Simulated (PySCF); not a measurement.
PySCF was given this input for ammonia with one N–H bond stretched to 1.8 times its length. The restricted solution (RHF) is unstable here: the unrestricted one that the input goes on to lies lower, at -56.0688 Eh against -56.0287 Eh. The questions are about the restricted solution.
```python
from pyscf import gto, scf

mol = gto.Mole()
mol.atom = '''
    N    -0.000889    0.002201    0.110024
    H     0.029289    1.687477   -0.583901
    H     0.812490   -0.488757   -0.240501
    H    -0.822147   -0.465118   -0.254176
'''
mol.basis = '6-31g**'
mol.charge = 0
mol.spin = 0
mol.verbose = 4
mol.build()

mf = scf.RHF(mol)
mf.kernel()
mo_i, mo_e, stable_i, stable_e = mf.stability(internal=True, external=True, return_status=True, nroots=6, tol=1e-6)
print('internally stable:', stable_i, ' externally stable:', stable_e)
if not stable_e:
    umf = mf.to_uhf() if not hasattr(mf, 'xc') else mf.to_uks()
    umf.scf_summary = {}
    umf.kernel(umf.make_rdm1(mo_e, umf.mo_occ))
```

### Question
Give the Mulliken (on the basis functions themselves) charges in atom order at the level RHF/6-31G** (PySCF).

### Answer
N1 -0.65, H2 0.07, H3 0.29, H4 0.29

### Question
Give the nuclear repulsion energy at the level HF/6-31G**.

### Answer
10.1243 Eh

### Question
Predict the dipole moment from RHF/6-31G**.

### Answer
1.82 D

### Question
Predict the HOMO energy from RHF/6-31G**.

### Answer
-10.60 eV
